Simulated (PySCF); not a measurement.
## Fine-structure interval of At⁶⁸⁺ by level of theory

At⁶⁸⁺ [Ne] 3s2 3p5 [3p1/2^2 3p3/2^3, M_J = 3/2] → At⁶⁸⁺ [Ne] 3s2 3p5 [3p1/2^1 3p3/2^4, M_J = 1/2], as a difference of total energies. Computed with PySCF 2.14 in an even-tempered Gaussian basis (17 s from 24 bohr⁻², ratio 2.4; 15 p from 31 bohr⁻², ratio 2.4; 4 d from 110 bohr⁻², ratio 2.6; 4 f from 160 bohr⁻², ratio 2.6), with the two-component X2C-1e Hamiltonian. Correlated levels: 1s2 frozen; the 50 highest virtual spinors dropped. "Screened" scales the spin-orbit matrix elements by Boettger's factors to mimic the two-electron term; Breit and QED terms are absent.

```tsv
method	fine-structure interval (cm⁻¹)
GHF (screened spin-orbit)	5586700
GMP2 (screened spin-orbit)	5586900
GHF (bare spin-orbit)	5743000
```
